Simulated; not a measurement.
Results of a calculation; reference values are marked as such.
Ge2+, configuration [Ar] 3d10 4s1.75 4f0.25 (fractional occupations, a model configuration).

Level of theory: scalar-relativistic Kohn-Sham, PW91, spin-polarised, spherical densities, finite nucleus; open shells are filled with parallel spins first; Fermi nuclear charge, rms radius 4.0742 fm (a radial shooting solver on a logarithmic mesh with Libxc functionals).

Energy parts (eV):
part                       energy
total                  -57095.353
kinetic                 58129.409
electron-nucleus      -136936.392
Hartree                 23872.856
exchange-correlation    -2161.226

Orbitals (lengths in bohr, moments of r in powers of bohr; <r^-3> diverges for s and p1/2):
\begin{tabular}{lrrr}
orbital & occ. & eigenvalue (eV) & <r^-3> \\ \hline
1s up & 1 & -10985.76 & - \\
1s down & 1 & -10985.74 & - \\
2s up & 1 & -1394.390 & - \\
2s down & 1 & -1394.382 & - \\
2p up & 3 & -1221.571 & 995.1 \\
2p down & 3 & -1221.561 & 995.1 \\
3s up & 1 & -190.7739 & - \\
3s down & 1 & -190.7501 & - \\
3p up & 3 & -137.9649 & 134.7 \\
3p down & 3 & -137.9352 & 134.7 \\
3d up & 5 & -51.6005 & 14.26 \\
3d down & 5 & -51.5403 & 14.28 \\
4s up & 1 & -31.1884 & - \\
4s down & 0.75 & -30.7897 & - \\
4f up & 0.25 & -5.1457 & 0.007934 \\
\end{tabular}

The highest occupied level is 4f up at -5.146 eV. Spin moment in Bohr magnetons: 0.5.

Empty levels of this run are not shown, since the potential may be unsettled where no density lies.

Run time: the calculation behind this needed 0.38 s on one thread (processor not recorded).
